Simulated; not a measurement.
Task: Species: the neptunium ion Np48+. Configuration: [Kr] 4d9. Method: scalar-relativistic Kohn-Sham, exchange-only LDA, spin-polarised, spherical densities, point nucleus; open shells are filled with parallel spins first (spin-orbit coupling, left out, can overturn this in heavy ions); computed with a radial shooting solver on a logarithmic mesh with Libxc functionals. Some entries of the table are withheld. Estimate them.

| orbital | occ. | eigenvalue (eV) | <r> (bohr) | <1/r> (bohr^-1) |
|---|---|---|---|---|
| 1s up | 1 | -121423.6 | 0.01342 | 125.4 |
| 1s down | 1 | -121423.5 | 0.01342 | 125.4 |
| 2s up | 1 | -24654.80 | 0.05636 | 29.55 |
| 2s down | 1 | -24653.39 | 0.05636 | 29.55 |
| 2p up | 3 | -20791.24 | 0.05270 | 24.48 |
| 2p down | 3 | -20789.99 | 0.05270 | 24.48 |
| 3s up | 1 | -7917.906 | 0.1445 | 10.96 |
| 3s down | 1 | -7916.946 | 0.1445 | 10.96 |
| 3p up | 3 | -6843.633 | 0.1486 | 9.544 |
| 3p down | 3 | -6842.604 | 0.1486 | 9.545 |
| 3d up | 5 | -5945.412 | 0.1350 | 8.838 |
| 3d down | 5 | -5944.099 | 0.1350 | 8.838 |
| 4s up | 1 | -3475.739 | 0.2954 | 5.143 |
| 4s down | 1 | -3472.719 | 0.2954 | 5.143 |
| 4p up | 3 | (1) | 0.3117 | 4.598 |
| 4p down | 3 | (2) | 0.3118 | 4.597 |
| 4d up | 5 | -2738.548 | 0.3116 | 4.263 |
| 4d down | 4 | -2735.569 | 0.3117 | 4.262 |

Result: 
(1) 4p up eigenvalue (eV): -3091.962
(2) 4p down eigenvalue (eV): -3089.004

The run behind this took 0.21 s (wall time) on one thread (processor not recorded).
